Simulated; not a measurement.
MoCp(NO)2F (C₅H₅FMoN₂O₂), relaxed as a singlet with RKS PBE-D4/def2-SVP, starting from the GFN2-xTB geometry. Force threshold 0.03 eV/Å.

In the def2 sets Mo takes a core potential; there is no spin–orbit coupling. The restricted singlet is unstable towards broken spin symmetry in Hartree–Fock (as tested in another run); at PBE-D4/def2-SVP this wasn't settled.

Start:

```csv
atom,x (Å),y (Å),z (Å)
Mo1,0.865,-0.048,0.258
C2,-1.125,1.176,0.356
C3,-1.416,-0.191,0.619
C4,-1.114,-0.935,-0.551
C5,-0.639,-0.024,-1.536
C6,-0.669,1.268,-0.976
H7,-1.409,2.013,0.983
H8,-1.969,-0.562,1.476
H9,-1.400,-1.965,-0.735
H10,-0.489,-0.254,-2.585
H11,-0.460,2.191,-1.507
N12,1.972,-1.362,-0.129
O13,2.623,-2.311,-0.365
N14,1.428,-0.136,1.925
O15,1.717,-0.269,3.055
F16,2.085,1.409,-0.289
```

```csv
step,energy (eV),largest force component (eV/Å),SCF passes
1,-16887.7384,2.652,29
2,-16888.2464,0.645,33
3,-16888.2901,0.347,25
4,-16888.3111,0.258,25
5,-16888.3238,0.350,25
6,-16888.3289,0.298,25
7,-16888.3306,0.134,27
8,-16888.3309,0.026,28
```

Force components are those of the run's own axes.

End:

```xyz
16

Mo    0.950    0.089    0.193
C    -1.168    1.194    0.352
C    -1.315   -0.209    0.650
C    -1.007   -0.946   -0.534
C    -0.668   -0.001   -1.570
C    -0.776    1.307   -1.014
H    -1.329    2.024    1.051
H    -1.622   -0.634    1.614
H    -1.036   -2.037   -0.642
H    -0.381   -0.246   -2.600
H    -0.522    2.241   -1.530
N     1.892   -1.427   -0.209
O     2.249   -2.523   -0.476
N     1.323   -0.076    1.976
O     1.307   -0.288    3.140
F     2.104    1.531   -0.399
```

By distances, no bond broke or formed. The bond that changes most is Mo1–N14, from 1.76 to 1.83 Å (atoms count from 1).

No frequencies were taken in this run, so the end may be a saddle point.

It took 17 s on 2 threads of AMD EPYC 7R13 on a shared host and a share (18 GiB) of an NVIDIA H100 80GB HBM3, peak host memory 0.89 GiB.
